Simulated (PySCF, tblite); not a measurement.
Isomers of C5H9NOSi. Method: GFN2-xTB as coded in tblite; computed harmonic values from a numerical Hessian at the method's own geometry, unscaled. Against measured fundamentals such values can be off by several per cent, at times by over 20. Modes of hydrogen on silicon can be 10 to 20 % off. One conformer each.

Electronic energies: PBE0/pcSseg-1 single points on the GFN2-xTB geometries (PySCF, gas phase).

```tsv
SMILES	electronic energy, lowest = 0 (kcal/mol)
CO[SiH2]n1cccc1	0.0
C[C@@H]1C=C(C(N)=O)[SiH2]1	32.8
C=C1CN[SiH2]C(=O)C1	31.7
N#C[C@@H]1C[SiH2]CCO1	37.4
N#C[SiH]1CCOCC1	22.6
C/C=C(/C#N)O[SiH2]C	22.2
C=C[C@@H]1CC(=O)[SiH2]N1	35.2
```

How do GFN2-xTB zero-point energies change the relative energies?

```
                    SMILES  ZPE (kcal/mol)  of it from modes above 1550 cm⁻¹  electronic (kcal/mol)  with ZPE, lowest = 0 (kcal/mol)  lowest mode (cm⁻¹)  rings
           CO[SiH2]n1cccc1            80.9                              39.6                    0.0                              0.0                  38      1
       C/C=C(/C#N)O[SiH2]C            78.5                              42.7                   22.2                             19.8                  30      0
           N#C[SiH]1CCOCC1            82.4                              40.3                   22.6                             24.1                  56      1
       C=C1CN[SiH2]C(=O)C1            80.5                              41.9                   31.7                             31.3                  50      1
C[C@@H]1C=C(C(N)=O)[SiH2]1            79.5                              42.8                   32.8                             31.4                   9      1
  C=C[C@@H]1CC(=O)[SiH2]N1            80.3                              42.3                   35.2                             34.6                  57      1
     N#C[C@@H]1C[SiH2]CCO1            80.8                              39.3                   37.4                             37.3                  92      1
```

The zero-point energies span 3.9 kcal/mol, from `C/C=C(/C#N)O[SiH2]C` to `N#C[SiH]1CCOCC1`. The order is unchanged.

And how do the electronic energies of GFN2-xTB itself compare?

`CO[SiH2]n1cccc1` 0.0; `C/C=C(/C#N)O[SiH2]C` 48.7; `N#C[SiH]1CCOCC1` 80.1; `C=C1CN[SiH2]C(=O)C1` 57.6; `C[C@@H]1C=C(C(N)=O)[SiH2]1` 75.4; `C=C[C@@H]1CC(=O)[SiH2]N1` 60.1; `N#C[C@@H]1C[SiH2]CCO1` 73.2 kcal/mol, lowest = 0. Against the energies above, taken from the same isomer `CO[SiH2]n1cccc1`, the largest difference is 57.5 kcal/mol.

What do entropy and thermal enthalpy add at 298.15 K and 1 bar (rigid rotor, harmonic oscillator, one conformer each)?

| SMILES | point group | symmetry number | S (cal/(mol K)) | H − H(0) (kcal/mol) | ZPE + H − H(0) − TS (kcal/mol) |
| --- | --- | --- | --- | --- | --- |
| CO[SiH2]n1cccc1 | C1 | 1 | 96.0 | 6.43 | 58.7 |
| C/C=C(/C#N)O[SiH2]C | Cs | 1 | 105.2 | 7.57 | 54.7 |
| N#C[SiH]1CCOCC1 | Cs | 1 | 92.1 | 6.16 | 61.1 |
| C=C1CN[SiH2]C(=O)C1 | C1 | 1 | 92.0 | 6.17 | 59.2 |
| C=C[C@@H]1CC(=O)[SiH2]N1 | C1 | 1 | 92.0 | 6.20 | 59.0 |
| N#C[C@@H]1C[SiH2]CCO1 | C1 | 1 | 90.0 | 5.99 | 59.9 |

Not tabulated: `C[C@@H]1C=C(C(N)=O)[SiH2]1` (lowest mode only 9 cm⁻¹).

Wall times with 17 atoms in the input: PBE0/pcSseg-1 NMR shielding in PySCF (7 runs), 29 to 70 s each. They ran on one thread of various Arm Neoverse processors. The hosts were shared with other jobs.
